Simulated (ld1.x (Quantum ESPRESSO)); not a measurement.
## Scattering properties, TM potential for Al

Al (Z = 13), norm-conserving Troullier–Martins (Kleinman–Bylander form), made with ld1.x (Quantum ESPRESSO) 7.5 (BP86, fully relativistic). Core [Ne], reference 3s2 3p1. Waves: 3s (bound): rc 1.90 bohr; 3p (bound): rc 2.25 bohr; 3d channel at 0.25 Ry: rc 1.70 bohr. Local part: the d channel. Core correction: a·sin(br)/r model core inside 1.70 bohr.

Open shells are filled in proportion to 2j + 1 (rel_dist='average').

The phase is arctan(r·u′/u) with u = r·R(r), unwrapped; energies in Ry, scanned from -3 to 5 Ry. A pole is an energy at which the radial function vanishes at the test radius. The pseudo phase is shifted by a multiple of π to meet the all-electron one at the reference energy, and phase errors are pseudo minus all-electron; the curves can meet again beyond the range given. Levels narrower than the energy grid can be missing from the lists of poles.

```
channel  radius (bohr)  reference energy (Ry)  poles, all-electron  poles, pseudo  unbroken range about the reference energy with phases within 0.05 rad  phase error 1 Ry above the reference energy (rad)
      s           2.44                  -0.58                 1.14     0.82, 1.97                                                              below 0.8                                             -0.022
   p1/2           2.44                  -0.21                 1.96           1.77                                                              below 2.3                                             -0.013
   p3/2           2.44                  -0.21                 1.98           1.77                                                              below 2.3                                             -0.013
   d3/2           2.44                   0.25                 2.68           2.69                                                              below 4.7                                             +0.002
   d5/2           2.44                   0.25                 2.68           2.69                                                              below 4.7                                             +0.001
```

Phases in the d3/2 channel:

| E (Ry) | all-electron | pseudo |
| --- | --- | --- |
| -3.00 | 1.341 | 1.341 |
| -2.76 | 1.332 | 1.332 |
| -2.52 | 1.322 | 1.322 |
| -2.28 | 1.311 | 1.311 |
| -2.04 | 1.298 | 1.298 |
| -1.80 | 1.283 | 1.283 |
| -1.56 | 1.265 | 1.265 |
| -1.32 | 1.244 | 1.244 |
| -1.08 | 1.218 | 1.218 |
| -0.84 | 1.185 | 1.185 |
| -0.60 | 1.144 | 1.144 |
| -0.36 | 1.088 | 1.088 |
| -0.12 | 1.009 | 1.009 |
| 0.12 | 0.890 | 0.890 |
| 0.36 | 0.696 | 0.696 |
| 0.60 | 0.359 | 0.360 |
| 0.84 | -0.164 | -0.163 |
| 1.08 | -0.689 | -0.688 |
| 1.32 | -1.028 | -1.027 |
| 1.56 | -1.226 | -1.224 |
| 1.80 | -1.349 | -1.347 |
| 2.04 | -1.432 | -1.431 |
| 2.28 | -1.494 | -1.492 |
| 2.52 | -1.543 | -1.541 |
| 2.76 | -1.585 | -1.582 |
| 3.00 | -1.622 | -1.618 |
| 3.24 | -1.658 | -1.653 |
| 3.48 | -1.694 | -1.688 |
| 3.72 | -1.733 | -1.724 |
| 3.96 | -1.777 | -1.766 |
| 4.20 | -1.832 | -1.815 |
| 4.44 | -1.904 | -1.878 |
| 4.68 | -2.009 | -1.964 |
| 4.92 | -2.178 | -2.096 |

Cost: the run behind this took 1.1 s (wall time) on one thread (processor not recorded).
